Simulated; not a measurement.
The numbers below are computed, except where a source is named.
Ionisation of Fm2+, [Rn] 5f12, to Fm3+, [Rn] 5f11, under several functionals. Dirac Kohn-Sham, spin-unpolarised, spherical densities, point nucleus; open shells are shared between the two j in proportion to 2j + 1; a radial shooting solver on a logarithmic mesh with Libxc functionals.

functional                                      E(Fm2+) (hartree)  Exc (hartree)  IE (eV)  -e(HOMO) (eV)  <r> HOMO (bohr)  IE error (eV)
BP86                                                  -34925.7379      -564.5975   26.906         18.691            1.133         +3.706
HCTH/407                                              -34939.3909      -578.7390   27.563         19.230            1.122         +4.363
PBE                                                   -34922.4776      -561.3080   26.822         18.608            1.134         +3.622
LDA (Slater exchange, Perdew-Wang correlation)        -34905.4053      -544.0847   27.095         18.880            1.134         +3.895
B86b exchange with PBE correlation                    -34924.5455      -563.3947   26.837         18.623            1.134         +3.637
PBEsol                                                -34914.2840      -553.0419   26.849         18.631            1.134         +3.649
XLYP                                                  -34925.5340      -564.3670   26.671         18.491            1.137         +3.471

NIST Atomic Spectra Database: 23.2 eV (semi-empirical). Closest: XLYP. The Delta-SCF values span 0.89 eV, the total energies 33.99 hartree. The highest occupied level is 5f7/2. Spin polarisation and multiplet splitting are left out, so open shells lie too high by an amount that depends on their filling. Sharing an open shell by 2j + 1 raises it above the true ground level by a part of the spin-orbit splitting, which enters the differences from NIST.

Beside tabulated values, note that spin-unpolarised runs miss the spin-polarisation part of the exchange energy of open shells.

Cost: 14 timed runs behind this needed 0.22 to 0.25 s of wall time each (median 0.24 s), on one thread (processor not recorded).
